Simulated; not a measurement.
Input (RI-MP2/def2-QZVPPD):
A basis named .json is the Basis Set Exchange file of that set.

Input:
```yaml
crystal:
  periodic: [false, false, false]
  atoms:
    - {symbol: Zn, position_ang: [0.00000000, 0.00000000, 0.00000000]}
    - {symbol: Br, position_ang: [0.00000000, 0.00000000, 2.24105628]}
    - {symbol: Br, position_ang: [-0.00000000, -0.00000000, -2.24105628]}
basis:
  gaussian:
    orbitals: def2-QZVPPD.json
    fitting: {mean_field: def2-universal-jkfit, correlation: def2-QZVPPD-RIFIT.json}
magnetization: {spin_polarized: true, initial_magnetization: 2}
correlation: {method: mp2, electrons: outside_noble_gas}
```

End of the output:

```
integrals: 0.65 GiB planned
796 factors; integrals over basis functions are off by at most 1.3e0 eV
944 factors; integrals over basis functions are off by at most 1.3e1 eV
mean field: 1.96 GiB planned
mean field evaluation 1: about -188375.2471 eV, gradient 8.5e0 eV
mean field evaluation 2: about -188375.7489 eV, gradient 7.2e0 eV
mean field evaluation 4: about -188375.8997 eV, gradient 9.3e-1 eV
mean field evaluation 8: about -188375.9081 eV, gradient 1.7e-2 eV
mean field evaluation 16: about -188375.9081 eV, gradient 2.0e-5 eV
mean field evaluation 32: about -188375.9081 eV, gradient 1.4e-5 eV
mean field evaluation 64: about -188376.3967 eV, gradient 5.3e0 eV
mean field evaluation 96: about -188375.3740 eV, gradient 2.6e0 eV
mean field evaluation 128: about -188376.3742 eV, gradient 4.1e0 eV
mean field -188376.61629123 eV, -6922.7129624460 hartree, gradient 2.5e-6 eV, S^2 2.013569; 20 other end points of the search recorded, 0 dependent functions left out
37 core orbitals not correlated
reference -188376.61629123 eV, -6922.7129624460 hartree; 14, 12 occupied and 245, 247 virtual orbitals, 944 factors
second order -23.68013032 eV of doubles, -0.00000000 eV of singles
Total energy: -188400.29642155 eV, -6923.5831911844 hartree
```

This state (charge 0, triplet) is run at the relaxed geometry of the species with charge 0 and multiplicity 1, and is a spin state other than that species' own.
